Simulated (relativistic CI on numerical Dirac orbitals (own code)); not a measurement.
What each ingredient does to the levels of Mc LX

Base calculation: Dirac-Coulomb-Breit CI, separate exchange-only KLI orbitals for each configuration, model QED, unscaled Slater integrals.

Configurations in the expansion (outside the closed core [Ar] 3d10): 4s2 4p6 4d10 4f10, 4s2 4p6 4d9 4f11, 4s2 4p6 4d8 4f12, 4s2 4p6 4d10 4f9 5s, 4s2 4p5 4d10 4f11, 4s2 4p6 4d10 4f8 5s2, 4s2 4p6 4d10 4f9 5p, 4s2 4p6 4d10 4f8 5s 5p, 4s2 4p6 4d9 4f10 5s, 4s2 4p4 4d10 4f12, 4s 4p6 4d10 4f11, 4s2 4p5 4d9 4f12, 4p6 4d10 4f12, 4s 4p6 4d9 4f12, 4p6 4d10 4f11 5s, 4p6 4d10 4f11 5p, 4p6 4d10 4f10 5s2. Levels of other configurations are missing.

Variants: (1) Breit term removed; (2) QED terms removed. Shifts of the energy above 4s2 4p6 4d10 4f10 5I_8, in cm⁻¹, for the lowest level and the first level of each name with at least 55 % of one term (blank where a level changes its place among those of its configuration and J or its character, or is not in the variant):

```tsv
Level	Base	Δ(1)	Δ(2)
4s2 4p6 4d10 4f10 5I_8	0	0	0
4s2 4p6 4d10 4f10 3P_0	318941	-17637	-78
4s2 4p6 4d10 4f10 5I_7	353802	+6512	-1179
4s2 4p6 4d10 4f10 3L_9	433186	+15433	-1165
4s2 4p6 4d10 4f10 3M_10	468107	+19953	-1175
4s2 4p6 4d10 4f10 3P_1	712651	-6161	-1215
4s2 4p6 4d10 4f10 5I_6	734736	+13308	-2336
4s2 4p6 4d10 4f10 5F_2	794261	+7010	-2338
4s2 4p6 4d10 4f10 3M_9	819241	+26024	-2346
```

At this charge energies of transitions that change n are usually good to better than 1 %, and those within a shell (Δn = 0) to a few per cent.

Ionisation energy from the two ground configurations alone: base 3749.21 eV; Breit term removed 3750.16 eV.

LS names give the leading component of a level, which can be under half, so a name can repeat, a term be missing and a line seem to break the LS rules.

Cost: 3 timed runs behind this needed 17 to 20 s of wall time each, on one thread (processor not recorded).
